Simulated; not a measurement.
Results of a calculation; reference values are marked as such.
Q: The mean radii <r> (bohr) of the occupied orbitals of an atom or ion are listed with their occupations. Code: a radial shooting solver on a logarithmic mesh with Libxc functionals. Model: non-relativistic Kohn-Sham, PBE, spin-polarised, spherical densities, point nucleus.

| orbital | occ. | <r> |
|---|---|---|
| 1s | 2 | 0.01802 |
| 2s | 2 | 0.07559 |
| 2p | 6 | 0.06382 |
| 3s | 2 | 0.1866 |
| 3p | 6 | 0.1771 |
| 3d | 10 | 0.1538 |
| 4s | 2 | 0.3646 |
| 4p | 6 | 0.3599 |

Name the element and its charge. Open shells, if any, are filled with parallel spins first.

A: Z = 84, polonium, charge +48: Po48+ in [Kr]. The 1s radius gives Z: for a bare nucleus <r> = 1.5/Z, 0.01786 bohr for Z = 84, and screening makes it slightly larger (0.01802 here). The occupations add up to 36, and the charge is Z minus that.

Cost: the run behind this needed 0.24 s of wall time on one thread (processor not recorded).
